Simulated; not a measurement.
Cost and result for the atomization energy of CH3Cl2InS, SMILES `C[S][In]([Cl])[Cl]` (8 atoms, 7 bonds).

The species carries charge 0 and has multiplicity 1. Correlated methods include outer-core shells of In, which these sets cover unevenly. In: def2 effective core potential. Geometry: relaxed with PBE0-D4/def2-TZVP. It is one conformer, not always the lowest. Program: an electronic-structure code. All runs use 4 threads of an Arm Neoverse V2 on a shared host. Times are those of one run each, without the atoms' runs, and a repeat can differ threefold. Electronic energies, without spin–orbit coupling; frozen cores. CCSD(T)/CBS adds CCSD(T) − MP2 in def2-TZVPP to the MP2 limit, and its time is that of the two runs behind it. T1 = 0.013. With those shells the extrapolation isn't a true limit. B3LYP takes the VWN-RPA correlation (the form of Gaussian; ORCA's B3LYP/G).

CCSD(T)/CBS is a level of theory with its own doubt, some kJ/mol a heavy atom from the limit and from the frozen cores, so smaller differences don't rank the functionals.

| level | functions | wall time | atomization (kcal/mol) | difference from CCSD(T)/CBS | per bond |
| --- | --- | --- | --- | --- | --- |
| LDA (SPW92)/def2-TZVPP | 249 | 1.4 s | 688.6 | 84.8 | 12.1 |
| revPBE-D4/def2-TZVPP | 249 | 2.3 s | 593.7 | -10.1 | -1.4 |
| BLYP-D4/def2-TZVPP | 249 | 2.6 s | 587.5 | -16.3 | -2.3 |
| BHLYP-D4/def2-TZVPP | 249 | 4.4 s | 579.8 | -24.0 | -3.4 |
| r2SCAN-D4/def2-TZVPP (with forces) | 249 | 6.5 s | 605.9 | 2.1 | 0.3 |
| B3LYP-D4/def2-TZVPP (with forces) | 249 | 6.5 s | 591.5 | -12.3 | -1.8 |
| CCSD(T)/def2-SVP | 109 | 6.5 s | 558.3 | -45.5 | -6.5 |
| r2SCANh-D4/def2-TZVPP | 249 | 7.5 s | 602.1 | -1.7 | -0.2 |
| B97M-V/def2-TZVPP | 249 | 12 s | 609.4 | 5.6 | 0.8 |
| ωB97M-V/def2-TZVPP (with forces) | 249 | 15 s | 604.7 | 0.9 | 0.1 |
| MP2/def2-QZVPP | 439 | 20 s | 608.4 | 4.6 | 0.7 |
| CCSD(T)/def2-TZVPP | 249 | 3.8 min | 583.6 | -20.2 | -2.9 |
| CCSD(T)/CBS(def2) | – | 4.1 min | 603.8 | 0.0 | 0.0 |

From BLYP to BHLYP (50 % exact exchange), in def2-TZVPP and without D4, the atomization energy moves by −4.6 kcal/mol: exact exchange takes away binding that semilocal exchange gives to molecules. In def2-TZVPP, CCSD(T) changes the Hartree–Fock value by +144.5 kcal/mol (the triples alone add +12.0 kcal/mol) and MP2 changes it by +157.5 kcal/mol; breaking electron pairs costs correlation energy, which Hartree–Fock lacks. Leaving LDA and LC-ωPBE aside and taking each functional with its dispersion term where it has one, the values, not all of them listed here, spread over 30.9 kcal/mol, from BHLYP-D4 to PBE-D4. LDA lies +83.4 kcal/mol from PBE without D4, its usual overbinding.

Spin–orbit coupling would lower the free In atoms strongly, and the atomization energy with them, by more than many differences here.
